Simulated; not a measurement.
The numbers below are computed, except where a source is named.
All-electron atom: Ho+ in [Xe] 4f11.25 6s0.75 (fractional occupations, a model configuration). Level of theory: scalar-relativistic Kohn-Sham, r2SCAN, spin-polarised, spherical densities, finite nucleus; open shells are filled with parallel spins first (spin-orbit coupling, left out, can overturn this in heavy ions); meta-GGA in the generalised Kohn-Sham scheme; Fermi nuclear charge, rms radius 5.2022 fm (a radial shooting solver on a logarithmic mesh with Libxc functionals).

Unscreened Slater integrals over Kohn-Sham orbitals (eV). They are taken over the spin-up orbitals.

integral,value
"F0(4f,4f)",30.522
"F2(4f,4f)",14.059
"F4(4f,4f)",8.7412
"F6(4f,4f)",6.2673
"F0(4f,6s)",8.4199
"G3(4f,6s)",0.29863
"F0(4f,5p)",19.319
"F2(4f,5p)",6.5994
"G2(4f,5p)",3.6333
"G4(4f,5p)",2.7364
"F0(4f,5s)",21.976
"G3(4f,5s)",4.2264
"F0(6s,6s)",6.5006
"F0(6s,5p)",8.0863
"G1(6s,5p)",0.58679
"F0(6s,5s)",8.2065
"G0(6s,5s)",0.30087
"F0(5p,5p)",16.178
"F2(5p,5p)",8.6642
"F0(5p,5s)",17.446
"G1(5p,5s)",11.568
"F0(5s,5s)",19.142

Derived for the open shells (J is the average intra-shell exchange parameter used in DFT+U). 4f: F4/F2 = 0.622, F6/F2 = 0.446, J = (286 F2 + 195 F4 + 250 F6)/6435 = 1.133 eV.

Timing: the calculation behind this took 0.4 s of wall time on one thread (processor not recorded).
